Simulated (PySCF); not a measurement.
Identify the unknown among the candidates.

All candidates are C3H10BN.

| technique | computed result |
| --- | --- |
| Rotational structure | rotational constants A, B, C: 11.783, 3.116, 2.813 GHz [PBE0-D3(BJ)/def2-SVP] |
| Triplet | lowest triplet excitation (Tamm–Dancoff): 6.87 eV [TDA CAM-B3LYP/def2-SVPD] |
| 13C NMR | chemical shifts (computed TMS as zero) by class: 31.6 (1 C), 7.7 (2 C) ppm [GIAO PBE0/pcSseg-1] |
| Valence photoelectron | vertical ionisation energy: 10.22 eV [ΔSCF CAM-B3LYP/def2-SVPD] |
| XPS | B1s 193.6, C1s 291.4 (×2), C1s 292.3, N1s 407.5 eV [ΔSCF SCAN, pcX-2 on the ionised atom, pcseg-1 elsewhere, spin-free X2C] |
| Polarisability | 62.5 au [CAM-B3LYP/def2-SVPD] |
| NMR, other nuclei | isotropic shieldings of nuclei other than C and H, by class: 124 (1 B), 194 (1 N) ppm [GIAO PBE0/pcSseg-1] |
| Couplings | largest of the computed one-bond spin–spin couplings (means over like bonds): 13C–1H +188.8, 13C–1H +173.4 (×2), 13C–1H +167.4 (×2), 11B–1H +110.5 (×3), 15N–1H -71.3 (×2), 13C–13C +16.9 (×2), 13C–13C +14.3, 15N–13C -8.0 Hz [B3LYP/pcJ-1, spin–dipole term left out for some pairs] |

Electronic properties: PySCF, gas phase, density fitting. Levels stand in brackets. Isolated species at its PBE0-D3(BJ)/def2-SVP geometry (one conformer only). NMR values are class means; diastereotopic atoms form classes of their own.

Task: Which candidate is it?
A. `BNC(C)C`
B. `[BH3-][NH2+]C1CC1`
C. `[BH3-][NH2+]CC=C`
D. `CCCBN`
E. `CCB(C)N`

Result: B. It is `[BH3-][NH2+]C1CC1`. Numbering: `[BH3-:1][NH2+:2][CH:3]1[CH2:4][CH2:5]1`. 3 carbons fall into 2 classes; from least to most shielded: ring sp3 carbon bound to nitrogen [C3] (31.6 ppm), three-membered-ring carbon [C4/C5] (7.7 ppm, 2 C). The other shieldings belong to: 124 ppm, four-coordinate boron [B1]; 194 ppm, nitrogen bonded to B, C and 2 H [N2]. The couplings run between: +188.8 Hz, sp3 carbon bound to nitrogen [C3] and its hydrogen; +173.4 Hz, three-membered-ring carbon [C4] and its hydrogen (with 1 like pair); +167.4 Hz, three-membered-ring carbon [C4] and its hydrogen (with 1 like pair); +110.5 Hz, four-coordinate boron [B1] and its hydrogen (with 2 like pairs); -71.3 Hz, nitrogen bonded to B, C and 2 H [N2] and its hydrogen (with 1 like pair); +16.9 Hz, sp3 carbon bound to nitrogen [C3] and three-membered-ring carbon [C4] (with 1 like pair); +14.3 Hz, three-membered-ring carbon [C4] and three-membered-ring carbon [C5]; -8.0 Hz, nitrogen bonded to B, C and 2 H [N2] and sp3 carbon bound to nitrogen [C3]. The core levels belong to: B1s 193.6 eV, four-coordinate boron [B1]; C1s 291.4 eV, three-membered-ring carbon [C4/C5]; C1s 292.3 eV, sp3 carbon bound to nitrogen [C3]; N1s 407.5 eV, nitrogen bonded to B, C and 2 H [N2]. One atom of each topological class was ionised and stands for its class. The optimised geometry has point group C1 and is an asymmetric top.

The others, at the same levels:
- `CCB(C)N` fails: it has 3 carbon classes against 2; its computed 13C shifts are 16.8 (1 C), 9.3 (1 C), 2.7 (1 C) ppm, core binding energies are B1s 195.1, C1s 289.7, C1s 289.7, C1s 290.4, N1s 404.9 eV and static isotropic polarisability is 60.9 au (against 62.5 au).
- `CCCBN` fails: it has 3 carbon classes against 2; its computed 13C shifts are 25.4 (1 C), 19.1 (1 C), 18.9 (1 C) ppm, core binding energies are B1s 195.3, C1s 289.7, C1s 290.4, C1s 290.4, N1s 405.1 eV and vertical ionisation energy is 10.54 eV (against 10.22 eV).
- `[BH3-][NH2+]CC=C` fails: it has 3 carbon classes against 2; its computed 13C shifts are 145.1 (1 C), 117.7 (1 C), 52.3 (1 C) ppm, core binding energies are B1s 193.7, C1s 291.0, C1s 291.5, C1s 292.6, N1s 407.5 eV and lowest triplet excitation (Tamm–Dancoff) is 4.43 eV (against 6.87 eV).
- `BNC(C)C` fails: its computed 13C shifts are 54.3 (1 C), 27.9 (2 C) ppm, vertical ionisation energy is 10.02 eV (against 10.22 eV) and lowest triplet excitation (Tamm–Dancoff) is 5.70 eV (against 6.87 eV).

Each candidate is one conformer, not necessarily the lowest. The conformers computed, where there is a choice (atom-mapped SMILES and torsion angles):
- `[BH3-:1][NH2+:2][CH:3]1[CH2:4][CH2:5]1`: B1–N2–C3–C4 -86°
- `[CH3:1][CH2:2][B:3]([CH3:4])[NH2:5]`: C1–C2–B3–C4 180°, H–N5–B3–C2 180°, H–N5–B3–C2 0°
- `[CH3:1][CH2:2][CH2:3][BH:4][NH2:5]`: C1–C2–C3–B4 180°, C2–C3–B4–N5 0°, H–N5–B4–C3 0°, H–N5–B4–C3 180°
- `[BH3-:1][NH2+:2][CH2:3][CH:4]=[CH2:5]`: B1–N2–C3–C4 179°, N2–C3–C4–C5 1°
- `[BH2:1][NH:2][CH:3]([CH3:4])[CH3:5]`: B1–N2–C3–C4 117°

Cost: 16 timed runs behind this (inputs of 15 atoms) needed 9.3 s to 3.9 min of wall time each (median 51 s), on one thread of Arm Neoverse N1 or Arm Neoverse V2. Among them: PBE0/pcSseg-1 NMR shielding (5 runs), 9.3 to 27 s each; PBE0-D3(BJ)/def2-SVP geometry optimisation, 48 s; B3LYP/pcJ-1 indirect spin-spin coupling, 64 s; TDDFT CAM-B3LYP/def2-SVPD (5 runs), 91 s to 3.9 min each. This isn't a like-for-like benchmark. The hosts were shared, so the times are rough.
